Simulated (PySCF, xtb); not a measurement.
In(H)2(F)(AsH3) (AsFH₅In), SMILES [AsH3].[F][InH2] (of its parts, which are bonded in the computed structure), neutral, multiplicity 1.

Harmonic wavenumbers (cm⁻¹) from xtb with GFN2-xTB at its own minimum, in rising order: 48, 79, 101, 155, 186, 227, 333, 348, 424, 545, 943, 996, 1006, 1587, 1650, 1858, 2002, 2017.

Question: What does PySCF with B3LYP-D3(BJ)/def2-SVP give at its own minimum? (An estimate is asked for; the answer gives what the named calculation found.)

Answer: 96, 101, 137, 207, 308, 316, 412, 537, 552, 587, 917, 1009, 1014, 1797, 1808, 2205, 2267, 2280. Paired by order, the mean absolute difference is 117 cm⁻¹ and the zero-point energies are 20.7 and 23.7 kcal/mol.
